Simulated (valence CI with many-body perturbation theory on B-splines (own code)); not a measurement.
# Which ion has this spectrum?

A relativistic CI+MBPT calculation for an atom or ion with 34 electrons gives these levels (Ry):

| J | Parity | E | g |
| --- | --- | --- | --- |
| 2 | even | 0.000 | 1.32 |
| 0 | even | 1.120 |  |
| 2 | odd | 20.759 | 1.05 |
| 0 | odd | 21.148 |  |
| 1 | odd | 21.270 | 1.08 |
| 3 | odd | 21.290 | 1.07 |
| 4 | odd | 31.271 | 1.24 |
| 2 | odd | 31.899 | 1.21 |
| 3 | odd | 33.116 | 1.22 |
| 1 | odd | 33.630 | 1.07 |
| 2 | even | 41.936 | 0.77 |
| 0 | even | 43.139 |  |
| 3 | even | 52.839 | 1.07 |
| 4 | even | 53.056 | 1.03 |

The energies are calculated, and their last digits are not significant.

(1) Which is it?
A. Mt75+
B. Rg77+
C. Hs74+
D. Sg72+

Answers

(1) C. Hs74+, ground level (4s^2 4p1/2^2 4p3/2^2) J=2.

Run time: the calculation behind this needed 12 min of wall time on one thread of Intel Xeon at 2.3 GHz. The host was shared with other jobs.
